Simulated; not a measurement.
Fr+, configuration [Rn]. Method: non-relativistic Kohn-Sham, exchange-only PBE, spin-polarised, spherical densities, point nucleus; relativity is left out, which matters for an element this heavy; computed with a radial shooting solver on a logarithmic mesh with Libxc functionals.

Unscreened Slater integrals over Kohn-Sham orbitals (eV). They are taken over the spin-up orbitals.

F0(6p,6p): 10.606
F2(6p,6p): 5.7629
F0(6p,6s): 11.357
G1(6p,6s): 7.6579
F0(6p,5d): 13.146
F2(6p,5d): 3.9725
G1(6p,5d): 1.1102
G3(6p,5d): 1.0637
F0(6p,5p): 13.356
F2(6p,5p): 3.4274
G0(6p,5p): 0.56813
G2(6p,5p): 0.78073
F0(6s,6s): 12.338
F0(6s,5d): 14.925
G2(6s,5d): 1.7882
F0(6s,5p): 15.224
G1(6s,5p): 1.0384
F0(5d,5d): 23.956
F2(5d,5d): 12.707
F4(5d,5d): 8.6134
F0(5d,5p): 25.563
F2(5d,5p): 13.483
G1(5d,5p): 17.025
G3(5d,5p): 10.716
F0(5p,5p): 27.599
F2(5p,5p): 14.950

Time and hardware: the calculation behind this needed 0.45 s on one thread (processor not recorded).
